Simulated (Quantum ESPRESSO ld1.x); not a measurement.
Input (ld1.x (Quantum ESPRESSO 7.5)):

```
 &input
    atom='Np',
    iswitch=1,
    rel=1,
    dft='PBE',
    config='[Rn] 5f2 6d0.5 7s1 7p0.5',
    prefix='ld1',
    max_out_wfc=37,
    file_charge='ld1.rho',
 /
```

Command: `OMP_NUM_THREADS=1 ld1.x < ld1.in > ld1.out`

Output (excerpt):

```
     Program LD1 v.7.5 starts

     --------------------------- All-electron run ----------------------------

     scalar relativistic calculation

     atomic number is 93.00
     dft =PBE   lsd =0 sic =0 latt =0  beta=0.20 tr2=1.0E-14
     Exchange-correlation= PBE
                           (   1   4   3   4   0   0   0)
     mesh =2143 r(mesh) =  99.82319 a.u. xmin = -8.00 dx = 0.00800
     1 Ry =  13.60569312 eV, c = 137.03599908

     n l     nl                  e(Ry)          e(Ha)          e(eV)
     1 0     1S 1( 2.00)     -8765.9967     -4382.9984   -119267.4611
     2 0     2S 1( 2.00)     -1648.1251      -824.0625    -22423.8837
     2 1     2P 1( 6.00)     -1363.3692      -681.6846    -18549.5829
     3 0     3S 1( 2.00)      -419.7997      -209.8999     -5711.6660
     3 1     3P 1( 6.00)      -341.0171      -170.5085     -4639.7740
     4 0     4S 1( 2.00)      -109.8385       -54.9193     -1494.4290
     4 1     4P 1( 6.00)       -84.1294       -42.0647     -1144.6392
     3 2     3D 1(10.00)      -274.0990      -137.0495     -3729.3074
     5 0     5S 1( 2.00)       -26.7426       -13.3713      -363.8515
     5 1     5P 1( 6.00)       -18.7350        -9.3675      -254.9023
     4 2     4D 1(10.00)       -58.7411       -29.3706      -799.2138
     6 0     6S 1( 2.00)        -6.1095        -3.0548       -83.1245
     5 2     5D 1(10.00)       -10.4044        -5.2022      -141.5595
     4 3     4F 1(14.00)       -31.9806       -15.9903      -435.1182
     6 1     6P 1( 6.00)        -4.0385        -2.0193       -54.9470
     5 3     5F 1( 2.00)        -2.8119        -1.4059       -38.2578
     6 2     6D 1( 0.50)        -2.0476        -1.0238       -27.8595
     7 0     7S 1( 1.00)        -1.8945        -0.9472       -25.7756
     7 1     7P 1( 0.50)        -1.3893        -0.6946       -18.9021

     final scf error:  4.1E-15 reached in  31 iterations

     Etot =  -57530.454847 Ry,  -28765.227424 Ha, -782741.713877 eV

     Ekin =   68079.895312 Ry,   34039.947656 Ha,  926274.163465 eV
     Encl = -145767.680709 Ry,  -72883.840355 Ha,-1983270.330978 eV
     Eh   =   21116.786331 Ry,   10558.393165 Ha,  287308.514559 eV
     Exc  =    -959.455781 Ry,    -479.727891 Ha,  -13054.060923 eV
```

Run on one thread of a shared host, so times are rough (Intel(R) Xeon(R) Processor @ 2.60GHz): 0.7 s of CPU time, 1.6 s wall, 31 iterations on 2143 mesh points.
